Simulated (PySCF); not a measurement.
# Polarisability and C₆ of Po⁻ (polonium, charge -1)

[Xe] 4f14 5d10 6s2 6p5, 2P determinant. Computed with PySCF 2.14 in aug-cc-pwCVTZ-DK3 with one added diffuse shell each of s, d, f type (12s10p9d6f1g, 138 functions), with scalar relativity by spin-free X2C-1e. Coupled (time-dependent) response in atomic units; α is the mean over directions.

```csv
method,mean α (bohr³),"α xx, yy, zz",C₆ (like pair),S(−4)
UHF,106.8,"84.61, 117.9, 117.9",1705,4799
```

S(−4) is the Cauchy moment in α(ω) = α(0) + S(−4) ω² + …

Spin-orbit coupling is absent.

α(iu) at UHF:

```json
{"u (hartree)": "0", "α(iu) (bohr³)": "106.8"}
{"u (hartree)": "0.0500", "α(iu) (bohr³)": "96.79"}
{"u (hartree)": "0.100", "α(iu) (bohr³)": "78.87"}
{"u (hartree)": "0.200", "α(iu) (bohr³)": "51.49"}
{"u (hartree)": "0.300", "α(iu) (bohr³)": "35.64"}
{"u (hartree)": "0.500", "α(iu) (bohr³)": "19.94"}
{"u (hartree)": "0.750", "α(iu) (bohr³)": "11.76"}
{"u (hartree)": "1.00", "α(iu) (bohr³)": "7.954"}
{"u (hartree)": "1.50", "α(iu) (bohr³)": "4.568"}
{"u (hartree)": "2.00", "α(iu) (bohr³)": "3.078"}
{"u (hartree)": "3.00", "α(iu) (bohr³)": "1.733"}
{"u (hartree)": "5.00", "α(iu) (bohr³)": "0.7864"}
```

For an ion, C₆ is the dispersion term alone; charge-induced terms of lower order in 1/R come first.

The components differ because the open shell of this determinant is not spherical; for a pure term their mean is the scalar polarisability.

Spin-orbit coupling, absent here, splits the open shell strongly.
